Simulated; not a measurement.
Reaction (substitution at a C–C bond): `CC(C)(C)C(N)=O` + `[NH]=[V]([NH2])([NH2])[NH2]` → `C[N]=[V]([NH2])([NH2])[NH2]` + `CC(C)C(N)=O`

Calculated with an electronic-structure code (gas phase, PBE0-D4/def2-TZVP geometries, no zero-point term in ΔE). CBS: MP2 limit from def2 TZ/QZ plus the TZ coupled-cluster correction, frozen cores. Functionals use def2-TZVPP. B3LYP here is the variant with VWN-RPA as its local correlation; programs differ in this. For V outer-core shells are correlated without core-valence functions, which leaves a few kJ/mol of doubt a bond. Scalar relativity is left out up to krypton. One conformer a species, not always the lowest.

`CC(C)(C)C(N)=O`:

Z-matrix (Å, degrees):
```
C
C 1 1.530
H 1 1.093 2 112.5
H 1 1.093 2 109.7 3 119.5
H 1 1.092 2 111.1 3 -121.1
C 2 1.522 1 109.5 3 -176.8
C 2 1.530 1 110.0 3 -56.3
C 2 1.534 1 109.8 3 64.2
H 6 1.093 2 109.7 1 60.4
H 6 1.091 2 111.1 1 -59.9
H 6 1.090 2 111.1 1 -179.3
H 7 1.092 2 111.1 1 177.8
H 7 1.093 2 109.7 1 -62.8
H 7 1.093 2 112.4 1 56.7
N 8 1.357 2 115.8 1 -59.6
O 8 1.213 2 122.9 1 120.5
H 15 1.005 8 118.1 2 -180.0
H 15 1.002 8 122.7 2 0.4
```

`[NH]=[V]([NH2])([NH2])[NH2]`:

```xyz
12

N    -0.400    1.144    1.335
V    -0.067    0.121    0.119
N    -1.358   -1.182    0.174
N     1.556   -0.784    0.214
N     0.029    1.141   -1.403
H    -0.225    1.630    2.206
H    -2.172   -1.182    0.768
H    -1.425   -1.894   -0.540
H     2.429   -0.307    0.034
H     1.699   -1.530    0.880
H    -0.197    2.121   -1.471
H     0.129    0.722   -2.318
```

`C[N]=[V]([NH2])([NH2])[NH2]`:

Cartesian coordinates in Å:
```
C -0.615 -0.016 -2.349
N -0.257 -0.007 -0.982
V 0.151 0.004 0.579
N 1.989 0.196 0.692
N -0.388 -1.601 1.327
N -0.708 1.428 1.390
H -1.301 -0.842 -2.568
H -1.112 0.920 -2.630
H 0.270 -0.133 -2.985
H 2.598 0.489 -0.056
H 2.513 -0.304 1.397
H -0.764 -1.628 2.264
H -0.658 -2.427 0.816
H -0.239 1.970 2.103
H -1.478 1.950 1.002
```

`CC(C)C(N)=O`:

Z-matrix (Å, degrees):
```
C
C 1 1.523
H 1 1.092 2 110.4
H 1 1.091 2 109.8 3 -119.8
H 1 1.093 2 111.6 3 120.4
C 2 1.524 1 111.4 3 57.6
C 2 1.521 1 109.1 3 178.0
H 2 1.096 1 109.0 3 -62.7
H 6 1.093 2 111.6 1 -178.1
H 6 1.092 2 109.8 1 62.1
H 6 1.092 2 110.4 1 -57.7
N 7 1.356 2 115.7 1 119.6
O 7 1.213 2 122.1 1 -60.5
H 12 1.005 7 118.6 2 179.8
H 12 1.002 7 122.1 2 0.1
```

| level | ΔE (kJ/mol) | difference from CCSD(T)/CBS |
| --- | --- | --- |
| B3LYP-D4 | -2.6 | -8.2 |
| PBE-QIDH | -5.6 | -11.2 |
| PBE | -8.9 | -14.5 |
| BLYP | -15.4 | -21.0 |
| CAM-B3LYP | -3.5 | -9.1 |
| HF/def2-SVP | -9.5 | -15.1 |
| MP2/def2-TZVPP | -15.3 | -20.9 |
| SCS-MP2/def2-TZVPP | -14.0 | -19.6 |
| CCSD(T)/def2-TZVPP | 6.3 | 0.7 |
| MP2/CBS(def2) | -16.1 | -21.7 |
| CCSD(T)/CBS | 5.6 | 0 |

Largest T1 diagnostic among the species: 0.032, so the coupled-cluster value is less sure than usual.

From PBE to PBE0 (25 % exact exchange), in def2-TZVPP and without D4, ΔE moves by +3.9 kJ/mol. The D4 term adds +8.0 kJ/mol with B3LYP and +4.1 kJ/mol with PBE0; it sums over pairs of atoms, weighted by their polarisabilities, and B3LYP, whose exchange is more repulsive, gets the larger term. Leaving LDA and LC-ωPBE aside and taking each functional with its dispersion term where it has one, the values, not all of them listed here, spread over 20.0 kJ/mol, from B2PLYP to ωB97M-V. LDA lies +10.9 kJ/mol from PBE without D4.

CCSD(T)/CBS has its own doubt, a few kJ/mol and more with outer-core shells, so smaller differences from it don't rank the levels.

Wall times of runs on species here (12 to 18 atoms): PBE0-D4/def2-TZVPP single point (4 runs), 1.9 to 9 s each on 2 to 4 threads, plus one NVIDIA H100 GPU for 3 of the runs; B3LYP-D4/def2-TZVPP single point (4 runs), 2.8 to 15 s each on 2 to 4 threads, plus one NVIDIA H100 GPU for 3 of the runs; CCSD(T)/def2-SVP single point (4 runs), 3.1 to 41 s each on 2 to 4 threads, plus one NVIDIA H100 GPU for 3 of the runs; wB97M-V/def2-TZVPP single point (4 runs), 3.8 to 33 s each on 2 to 4 threads, plus one NVIDIA H100 GPU for 3 of the runs; CCSD(T)/def2-TZVPP single point (4 runs), 7.5 to 21 s each on one NVIDIA H100 GPU, with 2 to 4 threads; PBE0-D4/def2-TZVP vibrational analysis (3 runs), 82 s to 3.1 min each on one NVIDIA H100 GPU, with 2 to 4 threads. The processor was AMD EPYC 7R13 (where recorded). Some hosts and some GPUs were shared, and the program was a development build.
